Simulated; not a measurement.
Pulling on the N2–H5 bond in aminoborane (SMILES BN) (multiplicity 1 held, fragments rigid). Energies count from the point at 1.007 Å.
Geometry at that point (charge 0, multiplicity 1):
```xyz
6

B     -0.7760     0.0448    -0.0030
N      0.6093    -0.0352     0.0024
H     -1.4138    -0.9629    -0.0311
H     -1.2939     1.1191     0.0205
H      1.2097     0.7728     0.0253
H      1.1130    -0.9068    -0.0162
```

R- and RO- levels are restricted; in cc, def2 and unpolarised 6-31G sets they are followed outwards from rest. Active spaces are followed from a long bond inwards. Curves can end on different states.

Correlated levels freeze the cores.

Run with an electronic-structure code (Gaussian orbitals). Values without a source in brackets are computed.

R-PBE/cc-pVTZ gives 619.3 kJ/mol for the energy at R = 3.222 Å.

Question: Predict the shift from PBE, with its sign, for: R-r2SCAN/cc-pVTZ, R-wB97X-V/cc-pVTZ, R-MP2/cc-pVTZ, R-CCSD(T)/cc-pVTZ, SC-NEVPT2 on CASSCF(2,2)/cc-pVTZ, FIC-MRCISD+Q on CASSCF(2,2)/cc-pVTZ.

Answer: R-r2SCAN/cc-pVTZ 45.2; R-wB97X-V/cc-pVTZ 170.5; R-MP2/cc-pVTZ 31.1; R-CCSD(T)/cc-pVTZ -111.4; SC-NEVPT2 on CASSCF(2,2)/cc-pVTZ -73.6; FIC-MRCISD+Q on CASSCF(2,2)/cc-pVTZ -82.2 kJ/mol. 3 of 6 lie above PBE; the widest gap is to R-wB97X-V/cc-pVTZ. This far out on a bond-breaking curve restricted coupled cluster ends too high or turns over, so the R-CCSD(T) value, here below both multireference levels, reflects a failure of the method and is not the bond's true energy.

Doubts at one or more of the structures used: a restricted determinant that unrestricted orbitals would lower (R-PBE/cc-pVTZ, R-r2SCAN/cc-pVTZ, R-wB97X-V/cc-pVTZ, R-MP2/cc-pVTZ, R-CCSD(T)/cc-pVTZ); other coupled-cluster roots lie near (R-CCSD(T)/cc-pVTZ).

The program is a first-principles code.
